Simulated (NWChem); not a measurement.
|  | SMILES | formula | geometry optimised at |
|---|---|---|---|
| A | [Cu](<-[NH3])[Cl] | CuNH3Cl | PBE-D3(BJ)/def2-SVP |
| B | [CdH][F] | CdHF | PBE0/def2-SVP |
| C | [BeH][S]C | CH4BeS | PBE-D3(BJ)/def2-SVP |
| D | [F][Sb]([F])[SiH3] | SiSbH3F2 | PBE0/def2-SVP |

Problem. Rank by dipole moment, lowest first, as NWChem gives it at B3LYP/def2-TZVP; def2 core potentials past Kr. Flexible species stand in one conformer each, which need not be the lowest.

Solution. C (1.50 D), B (2.63 D), D (3.37 D), A (8.99 D)
